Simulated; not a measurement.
Values are calculated unless marked as measured or tabulated.
Db, configuration [Rn] 5f14 6d3 7s2 (the NIST ground configuration).

Level of theory: Dirac Kohn-Sham, PBE, spin-unpolarised, spherical densities, finite nucleus; open shells fill j = l - 1/2 first; Fermi nuclear charge, rms radius 5.96 fm (estimated from 0.836 A^(1/3) + 0.57 fm) (a radial shooting solver on a logarithmic mesh with Libxc functionals).

Energy parts (Ry):
part                        energy
total                  -79438.5197
kinetic                106245.5659
electron-nucleus      -213411.0128
Hartree                 28961.3567
exchange-correlation    -1234.4295

Orbitals (lengths in bohr, moments of r in powers of bohr; <r^-3> diverges for s and p1/2; r(90%) holds 90 % of the orbital's charge):
[
 {"orbital": "1s1/2", "occ.": "2", "eigenvalue (Ry)": "-11838.73", "<r^-3>": "-", "r(90%)": "0.0208", "<r^4>": "9.346e-08"},
 {"orbital": "2s1/2", "occ.": "2", "eigenvalue (Ry)": "-2332.454", "<r^-3>": "-", "r(90%)": "0.0729", "<r^4>": "0.00001173"},
 {"orbital": "2p1/2", "occ.": "2", "eigenvalue (Ry)": "-2264.799", "<r^-3>": "-", "r(90%)": "0.0621", "<r^4>": "6.344e-06"},
 {"orbital": "2p3/2", "occ.": "4", "eigenvalue (Ry)": "-1708.307", "<r^-3>": "57770", "r(90%)": "0.0784", "<r^4>": "0.00001576"},
 {"orbital": "3s1/2", "occ.": "2", "eigenvalue (Ry)": "-612.7192", "<r^-3>": "-", "r(90%)": "0.177", "<r^4>": "0.0004183"},
 {"orbital": "3p1/2", "occ.": "2", "eigenvalue (Ry)": "-580.4859", "<r^-3>": "-", "r(90%)": "0.169", "<r^4>": "0.0003433"},
 {"orbital": "3p3/2", "occ.": "4", "eigenvalue (Ry)": "-447.9418", "<r^-3>": "15220", "r(90%)": "0.199", "<r^4>": "0.0006625"},
 {"orbital": "3d3/2", "occ.": "4", "eigenvalue (Ry)": "-397.4052", "<r^-3>": "2743", "r(90%)": "0.177", "<r^4>": "0.0004048"},
 {"orbital": "3d5/2", "occ.": "6", "eigenvalue (Ry)": "-373.0101", "<r^-3>": "1929", "r(90%)": "0.185", "<r^4>": "0.0004822"},
 {"orbital": "4s1/2", "occ.": "2", "eigenvalue (Ry)": "-167.8953", "<r^-3>": "-", "r(90%)": "0.368", "<r^4>": "0.007998"},
 {"orbital": "4p1/2", "occ.": "2", "eigenvalue (Ry)": "-152.5340", "<r^-3>": "-", "r(90%)": "0.367", "<r^4>": "0.007838"},
 {"orbital": "4p3/2", "occ.": "4", "eigenvalue (Ry)": "-115.7765", "<r^-3>": "4316", "r(90%)": "0.423", "<r^4>": "0.01391"},
 {"orbital": "4d3/2", "occ.": "4", "eigenvalue (Ry)": "-91.69600", "<r^-3>": "751.3", "r(90%)": "0.423", "<r^4>": "0.01356"},
 {"orbital": "4d5/2", "occ.": "6", "eigenvalue (Ry)": "-85.38203", "<r^-3>": "511.0", "r(90%)": "0.438", "<r^4>": "0.01568"},
 {"orbital": "4f5/2", "occ.": "6", "eigenvalue (Ry)": "-53.66981", "<r^-3>": "135.6", "r(90%)": "0.425", "<r^4>": "0.01373"},
 {"orbital": "4f7/2", "occ.": "8", "eigenvalue (Ry)": "-51.86675", "<r^-3>": "124.3", "r(90%)": "0.433", "<r^4>": "0.01470"},
 {"orbital": "5s1/2", "occ.": "2", "eigenvalue (Ry)": "-40.14515", "<r^-3>": "-", "r(90%)": "0.727", "<r^4>": "0.1240"},
 {"orbital": "5p1/2", "occ.": "2", "eigenvalue (Ry)": "-33.57136", "<r^-3>": "-", "r(90%)": "0.750", "<r^4>": "0.1396"},
 {"orbital": "5p3/2", "occ.": "4", "eigenvalue (Ry)": "-23.63999", "<r^-3>": "1157", "r(90%)": "0.868", "<r^4>": "0.2508"},
 {"orbital": "5d3/2", "occ.": "4", "eigenvalue (Ry)": "-14.04341", "<r^-3>": "176.4", "r(90%)": "0.955", "<r^4>": "0.3637"},
 {"orbital": "5d5/2", "occ.": "6", "eigenvalue (Ry)": "-12.59621", "<r^-3>": "117.3", "r(90%)": "0.995", "<r^4>": "0.4289"},
 {"orbital": "5f5/2", "occ.": "6", "eigenvalue (Ry)": "-1.76995", "<r^-3>": "19.28", "r(90%)": "1.38", "<r^4>": "1.734"},
 {"orbital": "5f7/2", "occ.": "8", "eigenvalue (Ry)": "-1.52536", "<r^-3>": "17.15", "r(90%)": "1.43", "<r^4>": "2.011"},
 {"orbital": "6s1/2", "occ.": "2", "eigenvalue (Ry)": "-6.04731", "<r^-3>": "-", "r(90%)": "1.58", "<r^4>": "2.762"},
 {"orbital": "6p1/2", "occ.": "2", "eigenvalue (Ry)": "-3.96125", "<r^-3>": "-", "r(90%)": "1.76", "<r^4>": "4.192"},
 {"orbital": "6p3/2", "occ.": "4", "eigenvalue (Ry)": "-2.30521", "<r^-3>": "175.9", "r(90%)": "2.17", "<r^4>": "9.728"},
 {"orbital": "6d3/2", "occ.": "3", "eigenvalue (Ry)": "-0.23615", "<r^-3>": "10.47", "r(90%)": "3.97", "<r^4>": "118.6"},
 {"orbital": "6d5/2", "occ.": "0", "eigenvalue (Ry)": "-0.15771", "<r^-3>": "5.880", "r(90%)": "4.53", "<r^4>": "206.3"},
 {"orbital": "7s1/2", "occ.": "2", "eigenvalue (Ry)": "-0.44876", "<r^-3>": "-", "r(90%)": "4.68", "<r^4>": "208.4"},
 {"orbital": "7p1/2", "occ.": "0", "eigenvalue (Ry)": "-0.14678", "<r^-3>": "-", "r(90%)": "6.66", "<r^4>": "855.8"},
 {"orbital": "7p3/2", "occ.": "0", "eigenvalue (Ry)": "-0.06583", "<r^-3>": "7.726", "r(90%)": "8.94", "<r^4>": "2835"}
]

The highest occupied level is 6d3/2 at -3.213 eV. The density falls to 0.001 e/bohr^3 at r = 4.88 bohr. Summed over all electrons, <r^2> = 86.46 bohr^2, which gives a Langevin (diamagnetic) susceptibility term of -68.5 x 10^-6 cm^3/mol.

Run time: the calculation behind this took 0.26 s on one thread (processor not recorded).
